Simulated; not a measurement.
Results of a calculation; reference values are marked as such.
Fm XXXIV, configuration [Kr] 4d10 4f14 5s2 5p4 5f1 (not the ground configuration).

Level of theory: scalar-relativistic Kohn-Sham, LDA (Slater exchange, VWN5 correlation), spin-unpolarised, spherical densities, finite nucleus; Fermi nuclear charge, rms radius 5.89 fm (estimated from 0.836 A^(1/3) + 0.57 fm) (a radial shooting solver on a logarithmic mesh with Libxc functionals).

Energy parts (eV):
| part | energy |
|---|---|
| total | -929940.02 |
| kinetic | 1138647.93 |
| electron-nucleus | -2324928.03 |
| Hartree | 269708.72 |
| exchange-correlation | -13368.64 |

Orbitals (lengths in bohr, moments of r in powers of bohr; <r^-3> diverges for s and p1/2):
| orbital | occ. | eigenvalue (eV) | <r^-3> |
|---|---|---|---|
| 1s | 2 | -143495.8 | - |
| 2s | 2 | -28562.45 | - |
| 2p | 6 | -23174.88 | 68310 |
| 3s | 2 | -8141.958 | - |
| 3p | 6 | -6672.931 | 17180 |
| 3d | 10 | -5560.223 | 1759 |
| 4s | 2 | -2878.448 | - |
| 4p | 6 | -2395.079 | 4822 |
| 4d | 10 | -1968.191 | 461.6 |
| 4f | 14 | -1540.345 | 108.4 |
| 5s | 2 | -1341.364 | - |
| 5p | 4 | -1164.704 | 1572 |
| 5f | 1 | -824.4497 | 32.89 |

The highest occupied level is 5f at -824.45 eV. The electron density at the nucleus is 1.362e+07 e/bohr^3 (large components only). The density falls to 0.001 e/bohr^3 at r = 1.41 bohr. Summed over all electrons, <r^2> = 6.321 bohr^2, which gives a Langevin (diamagnetic) susceptibility term of -5.01 x 10^-6 cm^3/mol.

Cost: the run behind this took 0.2 s of wall time on one thread (processor not recorded).
